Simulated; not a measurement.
Reactions of CH$_{7}$FO$_{2}$Si$_{2}$, SMILES `O[SiH2]C[SiH](O)F`.

Isolated molecules relaxed with PBE0-D4/def2-TZVP; ΔE leaves out vibrations. CCSD(T)/CBS is the MP2 limit (def2-TZVPP, def2-QZVPP) plus CCSD(T) − MP2 in def2-TZVPP, frozen cores. This one scheme is used for every species. Functionals use def2-TZVPP. For Ge outer-core shells are correlated without core-valence functions, which leaves a few kJ/mol of doubt a bond. Scalar relativity is left out up to krypton. One conformer a species, not always the lowest.

```tsv
reaction	HF/CBS(def2) (kJ/mol)	PBE0-D4 (kJ/mol)	CCSD(T)/CBS(def2) (kJ/mol)
`O[SiH2]C[SiH](O)F` + `BN=C` → `C=N[SiH](O)F` + `BC[SiH2]O`	47	91	77
`O[SiH2]C[SiH](O)F` + `C[O][AlH][Cl]` → `O[SiH](F)C[SiH3]` + `C[O][Al]([OH])[Cl]`	-23	-18	-20
`O[SiH2]C[SiH](O)F` + `O[SiH2]N[SiH](O)F` → `O[Si@@H](F)N[Si@@H](O)F` + `O[SiH2]C[SiH2]O`	-3	-4	-3
`O[SiH2]C[SiH](O)F` + NH₃ → `NC[SiH2]O` + `O[SiH2]F`	107	125	126
`O[SiH2]C[SiH](O)F` + `O[SiH]1C=C1` → `O[SiH2]O[SiH]1C=C1` + `C[SiH](O)F`	-129	-90	-99
`O[SiH2]C[SiH](O)F` + `BO` → `BO[SiH](O)F` + `C[SiH2]O`	-111	-67	-78
`O[SiH2]C[SiH](O)F` + `NCF` → `N[C@@H](F)[Si@@H](O)F` + `C[SiH2]O`	49	52	52
`O[SiH2]C[SiH](O)F` + `[NH2][GeH3]` → `O[SiH](F)[NH][GeH3]` + `C[SiH2]O`	-75	-50	-56
```

Largest T1 diagnostic: 0.016, for `BN=C`.

Wall-clock times of runs on species here: PBE0-D4/def2-TZVP vibrational analysis (16 runs), 7.5 s to 5.1 min each. They ran on 2 to 4 threads of various AMD EPYC, Arm Neoverse and Intel Xeon processors (where recorded), plus one NVIDIA H100 GPU for one of the runs. Some shared hosts and GPUs; development build.
